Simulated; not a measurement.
Reactions of CH$_{4}$ClGeN, SMILES `N=[C](Cl)[GeH3]`.

Computed with an electronic-structure code on PBE0-D4/def2-TZVP structures; ΔE is electronic, products minus reactants. CCSD(T)/CBS is the MP2 limit (def2-TZVPP, def2-QZVPP) plus CCSD(T) − MP2 in def2-TZVPP, frozen cores. This one scheme is used for every species. For Ge outer-core shells are correlated without core-valence functions, which leaves a few kJ/mol of doubt a bond. Scalar relativity is left out up to krypton. One conformer a species, not always the lowest.

Order these by ΔE at CCSD(T)/CBS, lowest first. (Estimate.)
A. `N=[C](Cl)[GeH3]` + `O[Si](F)(Cl)Cl` → `F[Si](Cl)(Cl)[O][GeH3]` + `N=CCl`
B. `N=[C](Cl)[GeH3]` + `CNCO` → `OC[NH][GeH3]` + `CC(=N)Cl`
C. `N=[C](Cl)[GeH3]` + `B[CH2][AlH][CH3]` → `B[CH2][AlH][GeH3]` + `CC(=N)Cl`
D. `N=[C](Cl)[GeH3]` + `CO[SiH2]S[SiH3]` → `CO[SiH2][S][GeH3]` + `N=C([SiH3])Cl`
E. `N=[C](Cl)[GeH3]` + `CNBF` → `C[N]([GeH3])BF` + `N=CCl`
F. `N=[C](Cl)[GeH3]` + `NCS` → `NC[S][GeH3]` + `N=CCl`

B (-80.2 kJ/mol), F (-66.4 kJ/mol), A (-56.3 kJ/mol), C (-34.8 kJ/mol), E (-13.7 kJ/mol), D (-2.7 kJ/mol).

Largest T1 diagnostic: 0.013, for `N=C([SiH3])Cl`.

Wall times of runs on species here: PBE0-D4/def2-TZVP vibrational analysis (13 runs), 28 s to 4.1 min each. They ran on 2 to 4 threads of various AMD EPYC, Arm Neoverse and Intel Xeon processors (where recorded), plus one NVIDIA H100 GPU for one of the runs. Some shared hosts and GPUs; development build.
